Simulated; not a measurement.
Values are calculated unless marked as measured or tabulated.
Species: Bk XCI. Configuration: [He] 2s2 2p2.5 3d0.5 (fractional occupations, a model configuration).

Level of theory: scalar-relativistic Kohn-Sham, r2SCAN, spin-polarised, spherical densities, finite nucleus; open shells are filled with parallel spins first (spin-orbit coupling, left out, can overturn this in heavy ions); meta-GGA in the generalised Kohn-Sham scheme; Fermi nuclear charge, rms radius 5.82 fm (estimated from 0.836 A^(1/3) + 0.57 fm) (a radial shooting solver on a logarithmic mesh with Libxc functionals).

Energy parts (eV):
| part | energy |
|---|---|
| total | -457915.02 |
| kinetic | 607419.44 |
| electron-nucleus | -1077833.76 |
| Hartree | 16409.01 |
| exchange-correlation | -3909.71 |

Orbitals (lengths in bohr, moments of r in powers of bohr):
[
 {"orbital": "1s up", "occ.": "1", "eigenvalue (eV)": "-143829.4", "<1/r>": "135.5"},
 {"orbital": "1s down", "occ.": "1", "eigenvalue (eV)": "-143737.7", "<1/r>": "135.6"},
 {"orbital": "2s up", "occ.": "1", "eigenvalue (eV)": "-35700.13", "<1/r>": "32.87"},
 {"orbital": "2s down", "occ.": "1", "eigenvalue (eV)": "-35540.32", "<1/r>": "32.78"},
 {"orbital": "2p up", "occ.": "2.5", "eigenvalue (eV)": "-31102.48", "<1/r>": "26.63"},
 {"orbital": "2p down", "occ.": "0", "eigenvalue (eV)": "-30921.92", "<1/r>": "26.58"},
 {"orbital": "3d up", "occ.": "0.5", "eigenvalue (eV)": "-12756.08", "<1/r>": "10.64"},
 {"orbital": "3d down", "occ.": "0", "eigenvalue (eV)": "-12607.99", "<1/r>": "10.68"}
]

The highest occupied level is 3d up at -12756.1 eV. The configuration is held as typed, so some empty levels lie below it. The electron density at the nucleus is 1.019e+07 e/bohr^3 (large components only).

The calculation behind this took 0.1 s on one thread (processor not recorded).
